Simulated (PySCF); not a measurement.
A PySCF script (with the pyscf-properties extension) for the NMR shieldings of SMILES C[C@@H](F)[Si@@H](F)Br, C$_{2}$H$_{5}$BrF$_{2}$Si, on a GFN2-xTB geometry:

```python
import basis_set_exchange as bse
import numpy as np
from pyscf import gto, dft
from pyscf.prop import nmr

atoms = """
C     1.352671    0.018207   -0.581586
C     0.354203   -0.290424    0.522429
F     0.756533    0.362315    1.685573
Si   -1.423030    0.284111    0.112872
F    -1.640358    0.005381   -1.452794
Br   -2.901266   -0.978431    1.124569
H     1.066934   -0.505756   -1.489627
H     1.380526    1.086965   -0.784031
H     2.349396   -0.301978   -0.284571
H     0.394870   -1.359934    0.771835
H    -1.685056    1.682216    0.349368
"""
names = dict.fromkeys(["C", "F", "Si", "Br", "H"], "pcSseg-1")
basis = {el: gto.basis.parse(bse.get_basis(n, elements=[el], fmt="nwchem")) for el, n in names.items()}
mol = gto.M(atom=atoms, basis=basis, charge=0, verbose=0)
mf = dft.RKS(mol, xc="PBE0")
mf.grids.level = 2
mf.grids.alignment = dft.numint.BLKSIZE   # the property module wants whole blocks of grid points
mf.conv_tol = 1e-9
mf.kernel()

calc = nmr.RKS(mf)   # GIAO
C = mf.mo_coeff
Co = C[:, mf.mo_occ > 0]
resp = mf.gen_response(singlet=True, hermi=2)
def vind(x):   # induced exchange potential for any number of trial vectors
    d = np.einsum("pi,xij,qj->xpq", C, 2 * x.reshape(-1, C.shape[1], Co.shape[1]), Co, optimize=True)
    return np.einsum("xpq,pi,qj->xij", resp(d - d.transpose(0, 2, 1)), C, Co, optimize=True).ravel()
mo1, _ = nmr.rhf.solve_mo1(calc, with_cphf=vind)
sigma = calc.kernel(mo1)
for i, s in enumerate(sigma):   # ppm
    w = np.linalg.eigvalsh((s + s.T) / 2)
    print("%2d %-2s iso %8.1f  s11 %8.1f  s22 %8.1f  s33 %8.1f" % (i, mol.atom_pure_symbol(i), w.mean(), *w))
```

**Question.** What does it print?

**Answer.** 
```
 0 C  iso    167.3  s11    149.1  s22    169.3  s33    183.6
 1 C  iso     94.4  s11     57.8  s22     78.0  s33    147.3
 2 F  iso    423.7  s11    397.3  s22    405.3  s33    468.5
 3 Si iso    333.4  s11    304.8  s22    344.8  s33    350.6
 4 F  iso    337.0  s11    300.5  s22    334.1  s33    376.4
 5 Br iso   2549.8  s11   2219.3  s22   2575.3  s33   2855.0
 6 H  iso     30.3  s11     25.6  s22     29.4  s33     35.8
 7 H  iso     30.1  s11     26.3  s22     28.5  s33     35.4
 8 H  iso     29.7  s11     25.6  s22     27.3  s33     36.4
 9 H  iso     26.6  s11     24.8  s22     26.6  s33     28.4
10 H  iso     26.1  s11     22.4  s22     24.1  s33     31.9
```

These numbers come from an equivalent density-fitted implementation of the same equations, which agrees with the script to about 0.01 ppm for H and up to a few tenths of a ppm for heavy atoms, so last digits may differ.

Relativistic effects, spin–orbit coupling among them, are left out; they matter for Br and for the light atoms bonded to it.

Size and cost of the density-fitted run: 158 basis functions, 34 s wall time on 1 thread of an Arm Neoverse N1, shared host; peak memory 0.69 GiB.
